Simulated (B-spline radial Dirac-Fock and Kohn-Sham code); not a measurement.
## Total and shell-resolved photoionisation of He

System: atomic helium, 1s2.

Input file task.json (cfg lists n, l and occupation; rrms is the nuclear radius in fm):

```json
{"items": [{
  "Z": 2,
  "q": 0,
  "cfg": [[1, 0, 2]],
  "A": 4,
  "rrms": 1.6755,
  "do": ["binding", "quiet", "photo"],
  "hv": [31.0, 35.9, 41.0, 54.7, 66.4, 79.6, 87.8, 126.0, 142.0, 227.0, 249.0, 295.0, 457.0, 534.0, 554.0, 602.0, 688.0, 1220.0, 1720.0, 6880.0, 12600.0, 31700.0, 44400.0, 134000.0]
}]}
```

Command: `python xray_run.py task.json out`

Method: the independent-particle Dirac-Slater model, thresholds from Dirac-Fock. Computed with a radial finite-basis atomic code.

Computed thresholds (eV): K 23.45.

```csv
photon energy (eV),total (b),K (%),tabulated (b)
31,5.070e+06,100.0,–
35.9,3.691e+06,100.0,–
41,2.745e+06,100.0,–
54.7,1.410e+06,100.0,–
66.4,889600,100.0,–
79.6,572300,100.0,–
87.8,449200,100.0,–
126,179900,100.0,–
142,131700,100.0,–
227,36800,100.0,–
249,28360,100.0,–
295,17450,100.0,–
457,4718,100.0,–
534,2906,100.0,–
554,2588,100.0,–
602,1989,100.0,–
688,1297,100.0,–
1220,201.1,100.0,211.3
1720,66.18,100.0,70.26
6880,0.6495,100.0,0.6877
12600,0.08462,100.0,0.08844
31700,0.003609,100.0,0.003780
44400,0.001141,100.0,0.001192
134000,2.665e-05,100.0,2.790e-05
```

Tabulated values: Elam, Ravel and Sieber (2002) photoabsorption table (xraylib 4.2).

Question: With what power of the photon energy does the total fall between 44400 and 134000 eV?

Answer: As E^-3.40. The non-relativistic Born limit for an s electron far above threshold is E^-3.5; near threshold and at relativistic energies the fall is slower.

Run: 1.2 s of CPU time on 1 thread of Neoverse-V1 (shared host), peak memory 0.29 GiB.
